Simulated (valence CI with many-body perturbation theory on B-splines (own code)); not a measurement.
## Hs4+: fill in the table

Calculated by valence CI with perturbative core correlation (CI+MBPT): four valence electrons over a frozen Dirac-Fock core [Rn] 5f14, a basis of 9 s, 9 p, 10 d, 8 f, 5 g, 3 h, 1 i functions for each j, with the one-electron correlation potential Σ1 (screened to all orders), the two-electron term Σ2, the three-electron term Σ3, Breit, model QED; selected single and double excitations, second order for the rest, scaled by the run's own slope (own B-spline code, finite nucleus).

No measured spectrum was set against this ion. As an estimate, terms of the open shell hold to 2 to 4 % of their energy, and close levels can change places; different configurations can be misplaced against each other by 1,000 to 8,000 cm⁻¹. Core correlation moves these levels by up to 15000 cm⁻¹, and in measured spectra 5 to 20 % of such shifts remained as error; rates that hang on mixing are uncertain with them.

| Level | E (cm⁻¹) |
| --- | --- |
| (6d3/2^4) J=0 | 0.0 |
| (6d3/2^3 6d5/2) J=1 | 12844 |
| (6d3/2^3 6d5/2) J=2 | 20120 |
| (6d3/2^3 6d5/2) J=4 | ? |
| (6d3/2^3 6d5/2) J=3 | 23760 |
| (6d3/2^3 7s) J=1 | ? |
| (6d3/2^3 7s) J=2 | 29919 |
| (6d3/2^2 6d5/2^2) J=0 | 31841 |
| (6d3/2^2 6d5/2^2) J=2 [a] | 33990 |
| (6d3/2^2 6d5/2^2) J=4 [a] | 35399 |
| (6d3/2^2 6d5/2^2) J=3 [a] | 36356 |
| (6d3/2^2 6d5/2^2) J=1 | ? |
| (6d3/2^2 6d5/2^2) J=5 | 40488 |
| (6d3/2^2 6d5/2 7s) J=3 [a] | ? |
| (6d3/2^2 6d5/2 7s) J=2 [a] | ? |
| (6d3/2^2 6d5/2^2) J=6 | 43315 |
| (6d3/2^2 6d5/2^2) J=4 [b] | 44049 |
| (6d3/2^2 6d5/2^2) J=2 [b] | 44801 |
| (6d3/2^2 6d5/2^2) J=3 [b] | ? |
| (6d3/2^2 6d5/2 7s) J=4 [a] | 48939 |

Levels are named by their leading jj configuration (3d3/2^4 stands for four electrons in 3d with j = 3/2), which in mixed levels can hold well under half, so a name can repeat and another be missing. Letters in brackets count levels of one name in rising energy.

Question: The levels stand in rising order. What does the calculation give for the missing energies?

Answer: (6d3/2^3 6d5/2) J=4 22857; (6d3/2^3 7s) J=1 26979; (6d3/2^2 6d5/2^2) J=1 37328; (6d3/2^2 6d5/2 7s) J=3 [a] 41289; (6d3/2^2 6d5/2 7s) J=2 [a] 42259; (6d3/2^2 6d5/2^2) J=3 [b] 45249.

The run behind this took 7.2 min (wall time) on one thread of Intel Xeon at 2.3 GHz. The host was shared with other jobs, which can slow a run.
